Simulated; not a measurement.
BH₅SeSi. Total charge 0; spin multiplicity 1. The bonds changed during the relaxation, so this is another structure than the one it started from.

```tsv
atom	x (Å)	y (Å)	z (Å)
B1	-0.0676	0.2277	-1.1158
Si2	0.8124	0.3397	0.6223
Se3	-0.8216	-1.3590	0.2352
H4	-0.9646	0.9659	-1.3885
H5	0.5290	-0.3677	-1.9650
H6	0.3334	1.1270	1.7859
H7	2.0682	-0.3702	0.9694
H8	-1.8892	-0.5633	0.8564
```

(1) List the harmonic frequencies (cm⁻¹, unscaled) at PBE0-D4/def2-TZVP. (Estimate.)

(2) Is this a minimum?

(3) Give the ideal-gas thermochemistry at 298.15 K and 1 bar (rigid rotor, harmonic oscillator; point group C1, symmetry number 1).

(4) And at 400, 500, 600, 800 and 1000 K?

(5) Rotational constants (cm⁻¹)?

## Answers

(1) The calculation gave: 267, 325, 359, 380, 535, 620, 644, 685, 725, 799, 874, 954, 1102, 2229, 2248, 2443, 2572, 2673.

(2) Yes, all 18 modes are real.

(3) Zero-point energy 122.2 kJ/mol; H(298) − E = 138.6 kJ/mol; entropy 307.0 J/(mol·K), of which translation 168.9, rotation 106.4, vibration 31.7; G(298) − E = 47.0 kJ/mol.

(4) 
```tsv
T (K)	H − E (kJ/mol)	S (J/mol/K)	G − E (kJ/mol)
400	148.4	335.3	14.3
500	159.5	360.0	-20.5
600	171.6	382.1	-57.6
800	198.2	420.2	-138.0
1000	227.2	452.5	-225.3
```

(5) 0.3771, 0.1176, 0.0972.

Wall times of runs on this molecule (8 atoms): PBE0-D4/def2-TZVP relaxation, 27 s; PBE0-D4/def2-TZVP vibrational analysis, 2.4 min. They ran on 2 threads of Intel Xeon Platinum 8259CL. The hosts were shared with other jobs. The program was a development build.
